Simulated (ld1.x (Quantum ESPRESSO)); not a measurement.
Pu: variants of one TM potential

Base potential:

```json
{"Element": "plutonium (Pu)", "Generator": "ld1.x (Quantum ESPRESSO) 7.5", "Type": "norm-conserving Troullier–Martins (Kleinman–Bylander form)", "Functional": "PBE", "Relativity": "scalar-relativistic", "Frozen core": "[Rn]", "Valence charge": "8", "Reference configuration": "5f5.5 6d0.5 7s2 7p0", "Partial waves": "7s (bound): rc 3.50 bohr; 7p (bound, empty): rc 3.75 bohr; 5f (bound): rc 1.35 bohr; 6d (bound): rc 2.90 bohr", "Local potential": "the d channel", "Core correction": "none"}
```

Cutoffs, loose and tight: the cutoffs (Ry, on a coarse ladder) from which the occupation-weighted sum of valence levels, in a spherical-Bessel basis at the reference potential, stays within 10 and 1 mRy of its value at 400 Ry. They do not see the model core or the augmentation charge, which bear on the density cutoff. Test errors are all-electron minus pseudo excitation energies from the reference, over the configurations 5f6 6d0 7s2 7p0; 5f6 6d0 7s1 7p0; 5f6 6d0 7s0 7p0; 5f6 6d1 7s1 7p0; 5f6 6d0.5 7s1.5 7p0; 5f5 6d1 7s2 7p0; 5f6 6d0 7s1 7p1. A dash means not determined; rows that change the core or the reference have their own tests. The largest error is taken over the tests solved by every variant that gives reliable tests at all: 5f6 6d0 7s0 7p0; 5f6 6d0 7s1 7p0; 5f6 6d0 7s1 7p1; 5f6 6d0 7s2 7p0; 5f6 6d0.5 7s1.5 7p0; 5f6 6d1 7s1 7p0.

A true bound ghost makes a file unfit for plane-wave use even where its test errors are small: the radial tests pick states by their node count and pass the ghost by. Where a test does run into it, the solver fails or the error is huge.

| change | outcome | cutoff, loose | cutoff, tight | bound ghosts | largest test error (meV) |
| --- | --- | --- | --- | --- | --- |
| base | generated | 120 Ry | 140 Ry | s | +189 |
| local potential the s channel | generated | 120 Ry | 140 Ry | none | -188 |
| wave 6d (bound): rc 2.90 bohr becomes 6d (bound): rc 3.40 bohr | generated | 120 Ry | 140 Ry | s | +189 |
| functional LDA (PZ) | generated | 120 Ry | 140 Ry | s | -152 |
| wave 5f (bound): rc 1.35 bohr becomes 5f (bound): rc 1.72 bohr | generated | 100 Ry | 110 Ry | s | +197 |

(1) What comes out with this change to the base: core [Xe] 4f14 5d10, valence charge 16; reference 5f6 6s2 6p6 6d0 7s2 7p0; waves now 6s (bound): rc 1.55 bohr; 6p (bound): rc 1.85 bohr; 6d (bound): rc 3.00 bohr; 5f (bound): rc 1.10 bohr; local potential the f channel; core correction Bessel-smoothed model core inside 0.70 bohr?

(2) What comes out with this change to the base: type PAW; waves now 7s (bound): rcut 3.05, rcutus 3.50 bohr; 7s channel at 0.35 Ry: rcut 3.05, rcutus 3.50 bohr; 7p (bound): rcut 3.25, rcutus 3.75 bohr; 7p channel at 1.65 Ry: rcut 3.25, rcutus 3.75 bohr; 6d (bound): rcut 2.50, rcutus 2.90 bohr; 6d channel at 0.9 Ry: rcut 2.50, rcutus 2.90 bohr; 5f (bound): rcut 1.15, rcutus 1.35 bohr; 5f channel at 1.25 Ry: rcut 1.15, rcutus 1.35 bohr; local potential all-electron potential smoothed inside 2.45 bohr (lloc = -1); core correction a·sin(br)/r model core, default radius (ld1.x builds one for every PAW set, though the input has nlcc=.false.); augmentation BESSEL, radius 1.30 bohr?

(3) What comes out with this change to the base: reference 5f6 6d0 7s2 7p0?

## Answers

(1) outcome: failed: run_pseudo: Errors in PS-KS equation. Cause: the pseudo-atom solver did not find the valence states with the expected number of nodes, which is the usual sign of a ghost state.

(2) outcome: failed: new_paw_hamiltonian: negative rho. Cause: the spherical valence density built from the smooth waves and the augmentation charge turned negative at some radius.

(3) outcome: generated; cutoff, loose: 120 Ry; cutoff, tight: 140 Ry; bound ghosts: s; largest test error (meV): -2190 over the solved tests; 3 of 7 tests not solved or not reliable.

Time and hardware: 8 timed runs behind this (2 unconverged or failed) lasted 0.28 to 5.7 s of wall time each (median 3.3 s), on one thread (processor not recorded).
